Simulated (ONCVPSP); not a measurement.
# Ranking ONCV potentials for polonium

All share these settings but for the change named:

Po (Z = 84), optimised norm-conserving Vanderbilt (ONCV), made with ONCVPSP 4.0.1 (PBE, fully relativistic). Core [Kr] 4d10 4f14, reference 5s2 5p6 5d10 6s1.75 6p4.25. Waves: 5s+6s: rc 1.40 bohr, ncon 4, nbas 8, qcut 9.2 1/bohr, 2 projectors; 5p+6p: rc 1.55 bohr, ncon 4, nbas 7, qcut 8.3 1/bohr, 3 projectors, debl 3.2 Ha; 5d: rc 1.20 bohr, ncon 5, nbas 9, qcut 9 1/bohr, 2 projectors, debl 4 Ha. Local part: polynomial inside 1.10 bohr (lpopt 5, dvloc0 2 Ha). Core correction: Teter function, fcfact 4.75, rcfact 1.6.

Open shells are filled in proportion to 2j + 1.

Test errors are all-electron minus pseudo excitation energies from the reference, over 5s2 5p6 5d10 6s2 6p4; 5s2 5p6 5d10 6s2 6p3; 5s2 5p6 5d10 6s2 6p2; 5s2 5p6 5d10 6s2 6p0. None of these files shows a bound ghost.

The base gives 8.4 meV.

Of 4 variants that were run, those that failed, showed a ghost or another fault, or gave nearly equal values are left out.

A variant can come out equal or close to the base, since the largest error may sit in a test that the change hardly touches while other tests move.

(1) Rank these variants by their largest absolute test error, smallest first.
A. core correction Teter function, fcfact 4.75, rcfact 2.06
B. d: qcut 11.9
C. s: qcut 11.1
D. core correction Teter function, fcfact 2.75, rcfact 1.3

Answers

(1) D (3.9 meV), B (8.8 meV), C (10.2 meV), A (118.6 meV).

Time and hardware: 5 timed runs behind this took 7.6 to 8.2 s of wall time each (median 8.2 s), on one thread (processor not recorded).
